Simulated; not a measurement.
The numbers below are computed, except where a source is named.
Exchange energies: the exact (Fock) value of the Kohn-Sham orbitals and density-functional approximations, in hartree. Species: Pb4+ [Xe] 4f14 5d10; Ac3+ [Rn]; Mn [Ar] 3d5 4s2; Mg2+ [Ne]; Lu+ [Xe] 4f14 6s2. Code: a radial shooting solver on a logarithmic mesh with Libxc functionals. Model: non-relativistic Kohn-Sham, LDA (Slater exchange, Perdew-Wang correlation), spin-polarised, spherical densities, point nucleus. Every spin shell is full or empty, so the densities are truly spherical. Functionals are evaluated on that one density, not self-consistently.

functional,Pb4+,Ac3+,Mn,Mg2+,Lu+
exact,-358.085,-407.837,-50.8170,-15.5947,-282.176
LDA,-344.52,-392.86,-47.571,-14.247,-271.45
B88,-358.22,-407.92,-50.952,-15.607,-283.05
RPBE,-357.20,-406.73,-50.889,-15.621,-282.24
AM05,-345.24,-393.59,-47.903,-14.444,-272.08
G96,-359.67,-409.60,-51.038,-15.624,-284.13
EV93,-356.17,-405.44,-51.175,-15.867,-281.52
r2SCAN,-357.38,-406.86,-50.885,-15.625,-282.20
MS2,-355.62,-404.95,-50.812,-15.639,-280.93
Tao-Mo,-355.03,-404.29,-50.701,-15.610,-280.45

Run times: 5 timed runs behind this took 0.09 to 0.28 s of wall time each (median 0.23 s), on one thread (processor not recorded).
